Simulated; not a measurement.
Reactions of C4H7NO, SMILES `C=C(C=N)OC`.

Computed with an electronic-structure code on PBE0-D4/def2-TZVP structures; ΔE is electronic, products minus reactants. CCSD(T)/CBS adds triple-zeta CCSD(T) − MP2 to the extrapolated MP2 energy (def2 sets, frozen cores). This one scheme is used for every species. DFT in def2-TZVPP. Triplets are unrestricted, without spin–orbit coupling. For Br outer-core shells are correlated without core-valence functions, which leaves a few kJ/mol of doubt a bond. Scalar relativity is left out up to krypton. One conformer a species, not always the lowest.

```json
{"reaction": "`C=C(C=N)OC` + `COB(N)O` → `COB(N)OC` + `C=C(O)C=N`", "CCSD(T)/CBS(def2) (kcal/mol)": "?"}
{"reaction": "`C=C(C=N)OC` + HBr → `C=C(Br)OC` + `C=N`", "CCSD(T)/CBS(def2) (kcal/mol)": "11.3"}
{"reaction": "`C=C(C=N)OC` → `[CH2]` (triplet) + `C=C(O)C=N`", "CCSD(T)/CBS(def2) (kcal/mol)": "85.4"}
{"reaction": "`C=C(C=N)OC` → `C#CCNCO`", "CCSD(T)/CBS(def2) (kcal/mol)": "14.6"}
{"reaction": "`C=C(C=N)OC` + H₂O → `C=C(O)C=N` + CH₃OH", "CCSD(T)/CBS(def2) (kcal/mol)": "-4.2"}
{"reaction": "`C=C(C=N)OC` + H₂O → `C=C(O)OC` + `C=N`", "CCSD(T)/CBS(def2) (kcal/mol)": "?"}
{"reaction": "`C=C(C=N)OC` → `CCN=C=CO`", "CCSD(T)/CBS(def2) (kcal/mol)": "9.9"}
```

(1) Fill in the missing values. (Best estimate.)

Largest T1 diagnostic: 0.013, for `C=C(O)C=N`.

Answers

(1) Computed: `C=C(C=N)OC` + `COB(N)O` → `COB(N)OC` + `C=C(O)C=N`: -5.1 kcal/mol; `C=C(C=N)OC` + H₂O → `C=C(O)OC` + `C=N`: +7.9 kcal/mol.

Wall-clock times of runs on species here (2 to 14 atoms): PBE0-D4/def2-TZVPP single point (13 runs), 0.2 to 3.3 s each; PBE0-D4/def2-TZVP relaxation (13 runs), 0.8 to 76 s each; PBE0-D4/def2-TZVP vibrational analysis (9 runs), 0.8 s to 3.8 min each; CCSD(T)/def2-TZVPP single point (13 runs), 0.3 s to 6.1 min each. They ran on 2 to 8 threads of various AMD EPYC and Arm Neoverse processors (where recorded). Some hosts were shared, so the times are rough. The program was a development build.
